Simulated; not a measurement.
Values are calculated unless marked as measured or tabulated.
The lawrencium ion Lr9+ is in [Hg] 5f13 6p1. Level of theory: non-relativistic Kohn-Sham, PBE, spin-polarised, spherical densities, point nucleus (a radial shooting solver on a logarithmic mesh with Libxc functionals). Open shells are filled with parallel spins first. One electron is removed from 5f, 5d, 6p, 6s in turn, with full relaxation. Which removal costs least, and what does each cost?

Answer. 6p 148.14 eV; 5f 159.76 eV; 6s 168.25 eV; 5d 303.52 eV. The 6p electron leaves first.

Run times: 5 timed runs behind this took 0.18 to 0.19 s of wall time each (median 0.19 s), on one thread (processor not recorded).
